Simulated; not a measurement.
All-electron atom: Rh IV in [Kr] 4d5 4f1 (not the ground configuration).

All-electron calculation, Dirac Kohn-Sham, RPBE, spin-unpolarised, spherical densities, finite nucleus; open shells are shared between the two j in proportion to 2j + 1; Fermi nuclear charge, rms radius 4.4945 fm. Program: a radial shooting solver on a logarithmic mesh with Libxc functionals.

Energy parts (hartree):
total: -4781.90287
kinetic: 4985.45505
electron-nucleus: -11508.48006
Hartree: 1878.68457
exchange-correlation: -137.56243

Orbitals (lengths in bohr, moments of r in powers of bohr; <r^-3> diverges for s and p1/2):
orbital,occ.,eigenvalue (hartree),<r^4>,<r^-3>
1s1/2,2,-847.9117,5.365e-06,-
2s1/2,2,-124.3581,0.0009674,-
2p1/2,2,-115.2500,0.0006351,-
2p3/2,4,-109.9363,0.0007233,3020
3s1/2,2,-23.60530,0.04681,-
3p1/2,2,-20.04278,0.04712,-
3p3/2,4,-19.12772,0.05235,528.2
3d3/2,4,-12.83014,0.04972,79.74
3d5/2,6,-12.64954,0.05141,75.46
4s1/2,2,-4.64254,1.660,-
4p1/2,2,-3.54281,2.293,-
4p3/2,4,-3.39250,2.540,87.00
4d3/2,2,-1.70456,6.940,8.809
4d5/2,3,-1.68505,7.176,8.300
4f5/2,0.428571,-0.44787,404.4,0.1129
4f7/2,0.571429,-0.44773,405.2,0.1121

The highest occupied level is 4f7/2 at -12.183 eV. The electron density at the nucleus is 1.211e+05 e/bohr^3. Summed over all electrons, <r^2> = 38.42 bohr^2, which gives a Langevin (diamagnetic) susceptibility term of -30.4 x 10^-6 cm^3/mol. The density falls to 0.001 e/bohr^3 at r = 4.20 bohr.

Run time: the run behind this needed 0.17 s on one thread (processor not recorded).
